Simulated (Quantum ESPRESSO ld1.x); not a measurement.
Results of a calculation; reference values are marked as such.
The neptunium ion Np+, 92 electrons, occupied as [Hg] 5f4 6p5.5 6d1 7s1 7p0.5 (fractional occupations, a model configuration). Code: ld1.x of Quantum ESPRESSO 7.5. Model: Dirac Kohn-Sham, PW91, spin-unpolarised, spherical densities, point nucleus; open shells fill j = l - 1/2 first.

Normalised radial functions P(r) = r R(r) (large component), r in bohr:

r	7p1/2
0.0009077	0.0035
0.001082	0.0041
0.001291	0.0048
0.001527	0.0056
0.001821	0.0066
0.002171	0.0079
0.002589	0.0094
0.003062	0.0111
0.003652	0.0133
0.004354	0.0159
0.005151	0.0189
0.006142	0.0226
0.007324	0.0270
0.008733	0.0320
0.01033	0.0373
0.01232	0.0432
0.01469	0.0491
0.01752	0.0543
0.02072	0.0577
0.02471	0.0585
0.02946	0.0548
0.03513	0.0451
0.04156	0.0292
0.04956	0.0055
0.0591	-0.0233
0.06991	-0.0513
0.08336	-0.0738
0.0994	-0.0806
0.1185	-0.0640
0.1402	-0.0248
0.1672	0.0324
0.1994	0.0869
0.2377	0.1130
0.2812	0.0933
0.3353	0.0245
0.3999	-0.0695
0.473	-0.1435
0.5641	-0.1629
0.6726	-0.1024
0.802	0.0214
0.9488	0.1536
1.131	0.2496
1.349	0.2589
1.609	0.1692
1.903	0.0101
2.269	-0.1913
2.706	-0.3782
3.227	-0.5082
3.817	-0.5553
4.551	-0.5179
5.427	-0.4133
6.42	-0.2918
7.655	-0.1762
9.128	-0.0852
10.89	-0.0316
12.88	-0.0097
15.35	-0.0021
18.31	-0.0003
21.83	0.0000
25.83	0.0000
30.8	0.0000

7p1/2: eigenvalue -6.771 eV, 5 radial nodes at r = 0.0514, 0.152, 0.352, 0.781, 1.92 bohr, <r> = 4.40 bohr, 90 % of the charge inside 6.40 bohr.

The run behind this took 0.92 s of wall time on one thread (processor not recorded).
